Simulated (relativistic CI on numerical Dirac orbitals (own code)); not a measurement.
One change at a time: Th⁶⁷⁺

Base calculation: Dirac-Coulomb-Breit CI, orbitals from a KLI potential per configuration, QED by a radiative potential, unscaled Slater integrals.

Configuration list (outside the closed core [Ne]): 3s²3p⁶3d⁵, 3s²3p⁵3d⁶, 3s²3p⁴3d⁷, 3s3p⁶3d⁶, 3p⁶3d⁷, 3s3p⁵3d⁷, 3s²3p⁶3d⁴4s, 3s²3p⁶3d⁴4p, 3s²3p⁴3d⁶4s, 3s²3p⁶3d⁴4d, 3s²3p⁴3d⁶4p, 3s²3p⁵3d⁵4s, 3s²3p⁶3d⁴4f, 3s3p⁵3d⁶4s, 3s²3p⁵3d⁵4p, 3s3p⁵3d⁶4p, 3s²3p⁶3d³4s², 3s3p⁶3d⁵4s, 3s²3p⁶3d³4s4p, 3p⁶3d⁶4p. Levels of other configurations are missing.

Variants: (1) QED terms removed. Shifts of the energy above 3s²3p⁶3d⁵ ²D5/2, in eV, for the lowest level and the first level of each name with at least 55 % of one term (blank where a level changes its place among those of its configuration and J or its character, or is not in the variant):

| Level | Base | Δ(1) |
| --- | --- | --- |
| 3s²3p⁶3d⁵ ²D5/2 | 0.000 | 0.000 |
| 3s²3p⁶3d⁵ ²D3/2 | 223.377 | -0.429 |
| 3s²3p⁶3d⁵ ⁴G9/2 | 353.559 | -0.854 |
| 3s²3p⁶3d⁵ ²I13/2 | 356.419 | -0.857 |
| 3s²3p⁶3d⁵ ⁴D1/2 | 361.812 | -0.852 |
| 3s²3p⁶3d⁵ ²G7/2 | 373.281 | -0.852 |
| 3s²3p⁶3d⁵ ⁴F5/2 | 376.975 | -0.850 |
| 3s²3p⁶3d⁵ ²P3/2 | 417.420 | -0.847 |
| 3s²3p⁵3d⁶ ⁴H°13/2 | 753.617 | +1.206 |
| 3s²3p⁵3d⁶ ⁴I°15/2 | 763.514 | +1.207 |

At this charge energies of transitions that change n are usually good to better than 1 %, and those within a shell (Δn = 0) to a few per cent.

Ionisation energy from the two ground configurations alone: base 7814.51 eV. The NIST ASD value (theoretical) is 7810 eV.

LS names give the leading component of a level, which can be under half, so a name can repeat, a term be missing and a line seem to break the LS rules.

Run times: of two timed runs behind this, the shorter took 12 s of wall time and the longer 14 s, on one thread (processor not recorded).
